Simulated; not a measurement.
Values are calculated unless marked as measured or tabulated.
Os16+, 60 electrons, occupied as [Kr] 4d10 4f12 5s2 (the NIST ground configuration). Level of theory: Dirac Kohn-Sham, BLYP, spin-unpolarised, spherical densities, finite nucleus; open shells fill j = l - 1/2 first; Fermi nuclear charge, rms radius 5.4126 fm (a radial shooting solver on a logarithmic mesh with Libxc functionals).

Unscreened Slater integrals over Kohn-Sham orbitals (eV). Large and small components are both included.

\begin{tabular}{lr}
integral & value \\ \hline
F0(4f7/2,4f7/2) & 48.757 \\
F2(4f7/2,4f7/2) & 24.591 \\
F4(4f7/2,4f7/2) & 15.743 \\
F6(4f7/2,4f7/2) & 11.420 \\
F0(4f7/2,4f5/2) & 49.010 \\
F2(4f7/2,4f5/2) & 24.700 \\
F4(4f7/2,4f5/2) & 15.809 \\
G2(4f7/2,4f5/2) & 24.584 \\
G4(4f7/2,4f5/2) & 15.738 \\
G6(4f7/2,4f5/2) & 11.416 \\
F0(4f7/2,5s1/2) & 32.512 \\
G3(4f7/2,5s1/2) & 4.4976 \\
F0(4f7/2,4d5/2) & 49.457 \\
F2(4f7/2,4d5/2) & 24.568 \\
F4(4f7/2,4d5/2) & 15.902 \\
G1(4f7/2,4d5/2) & 27.973 \\
G3(4f7/2,4d5/2) & 18.179 \\
G5(4f7/2,4d5/2) & 13.029 \\
F0(4f5/2,4f5/2) & 49.267 \\
F2(4f5/2,4f5/2) & 24.815 \\
F4(4f5/2,4f5/2) & 15.880 \\
F0(4f5/2,5s1/2) & 32.579 \\
G3(4f5/2,5s1/2) & 4.4153 \\
F0(4f5/2,4d5/2) & 49.712 \\
F2(4f5/2,4d5/2) & 24.646 \\
F4(4f5/2,4d5/2) & 15.938 \\
G1(4f5/2,4d5/2) & 27.923 \\
G3(4f5/2,4d5/2) & 18.157 \\
G5(4f5/2,4d5/2) & 13.015 \\
F0(5s1/2,5s1/2) & 27.353 \\
F0(5s1/2,4d5/2) & 32.864 \\
G2(5s1/2,4d5/2) & 3.8337 \\
F0(4d5/2,4d5/2) & 50.704 \\
F2(4d5/2,4d5/2) & 25.850 \\
F4(4d5/2,4d5/2) & 17.381 \\
\end{tabular}

Cost: the run behind this needed 0.12 s (wall time) on one thread (processor not recorded).
